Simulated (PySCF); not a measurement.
# Exercise with solution: chemical shift, span and skew from a shielding tensor

Ga(F)(OH)2(OH2) (FGaH4O3), SMILES O.[OH][Ga]([OH])[F] (of its parts, which are bonded in the computed structure), neutral, multiplicity 1. Atoms are numbered in the order given.

```xyz
9

Ga     0.1475    -0.1176    -0.1250
F      1.2340     1.2090     0.3349
O      0.6489    -1.7859     0.2433
H      1.4127    -1.8396     0.8276
O     -1.0315     0.2149    -1.4381
H     -1.1075    -0.4689    -2.1106
O     -1.2633     0.6579     1.2090
H     -1.9558     0.8757     0.5603
H     -0.8603     1.5019     1.4703
```
Charge 0, spin multiplicity 1.

Geometry: ωB97X-D3(BJ)/def2-SVP. The structure was generated by enumeration; whether it is a known compound was not checked. The values are those of a single conformer.

GIAO shieldings from PBE/pcSseg-1 run with PySCF, non-relativistic, no solvent. The symmetric part of the tensor of F2 has the principal values 277.5, 335.7, 427.4 ppm. The same nucleus in CFCl3 has σ = 133.6 ppm at this level (PySCF, at its B3LYP-D3(BJ)/def2-TZVP geometry).

**Question.** Work out the isotropic shielding, the ¹⁹F shift against CFCl3, the span and the skew.

**Answer.** 
σ(iso) = (σ11 + σ22 + σ33)/3 = 346.9 ppm. δ = σ(ref) − σ(iso) = 133.6 − (346.9) = -213.3 ppm.
Span Ω = σ33 − σ11 = 149.9 ppm. Skew κ = 3(σ(iso) − σ22)/Ω = 0.22. Tumbling in solution averages the tensor to δ; in a static solid the shielding alone would spread this spin-1/2 line over Ω.
